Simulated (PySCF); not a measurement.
Compound: C₆H₄BrNO₂.
InChI=1S/C6H4BrNO2/c7-5-3-1-2-4-6(5)8(9)10/h1-4H

Method used: PBE0-D3(BJ)/def2-SVP geometry optimisation, gas phase (PySCF 2.14.0).

Take the most abundant isotopes and a rigid rotor. 

(1) Give the principal moments of inertia and the rotational constants in MHz.

(2) What kind of rotor is it?

(3) Is it planar, by Δ = Ic − Ia − Ib?

(4) Give the other two planar moments, Paa and Pbb, and the rms extents of the mass along the axes.

(5) Which lines would a microwave search look for?

(6) Estimate the classical rotational partition function at 10 K, 50 K and 100 K.

## Answers

(1) Ia = 399.93, Ib = 554.12, Ic = 927.42 u·Å²; 505379 MHz·u·Å²/I gives A = 1264, B = 912.0, C = 544.9 MHz.

(2) An asymmetric top: κ = (2 × 912.0 − 1264 − 544.9)/(1264 − 544.9) = 0.02.

(3) Not planar: Δ = Ic − Ia − Ib = -26.63 u·Å². For a rigid frame Δ = −2 Σ m c², so Σ m c² = 13.32 u·Å² lies off the ab plane: 0.01 from hydrogen and 13.30 from heavier atoms. The atom farthest from that plane is 0.69 Å away.

(4) Paa = Σ m a² = (Ib + Ic − Ia)/2 = 540.80 and Pbb = Σ m b² = (Ia + Ic − Ib)/2 = 386.62 u·Å². With the mass M = 200.94 u, the rms extents √(P/M) along a, b and c are 1.64, 1.39, 0.26 Å.

(5) The dipole components are |μa| = 1.85 D, |μb| = 4.17 D, |μc| = 0.04 D. The squared components, which scale the intensities, stand as 0.20 : 1.00 : 0.00 (a : b : c). Some of the stronger lines:

| type | branch | J(Ka,Kc) | MHz | lower level (cm⁻¹) |
| --- | --- | --- | --- | --- |
| a | R | 1(0,1) ← 0(0,0) | 1457 | 0.000 |
| a | Q | 3(1,2) ← 3(1,3) | 2143 | 0.270 |
| a | Q | 5(2,3) ← 5(2,4) | 2826 | 0.783 |
| b | Q | 4(4,0) ← 4(3,1) | 3227 | 0.669 |
| b | Q | 4(1,3) ← 4(0,4) | 3334 | 0.431 |
| b | Q | 4(4,1) ← 4(3,2) | 3561 | 0.658 |
| b | Q | 4(2,3) ← 4(1,4) | 3627 | 0.432 |
| b | R | 3(1,2) ← 2(2,1) | 3715 | 0.217 |
| a | R | 5(1,4) ← 4(1,3) | 7102 | 0.542 |
| b | R | 5(2,4) ← 4(1,3) | 7210 | 0.542 |

(6) Point group C1, symmetry number σ = 1; q = (√π/σ)·√((kT/h)³/(ABC)), k/h = 20836.6 MHz/K: 6730 at 10 K, 75200 at 50 K, 213000 at 100 K.

Stationary, but not proved a minimum. Zero-point vibration and centrifugal distortion are left out. Quadrupole hyperfine structure (14N, 79Br) is left out.

Hardware: one thread, Arm Neoverse V2 (aarch64), no GPU, shared host. Cost: 5.1 min of wall time, 0.82 GiB resident at most. That covers the optimisation of the geometry.

Shape of the structure used: `[O:1]=[N+:2]([O-:3])[c:4]1[cH:5][cH:6][cH:7][cH:8][c:9]1[Br:10]`: O1–N2–C4–C5 -143°.
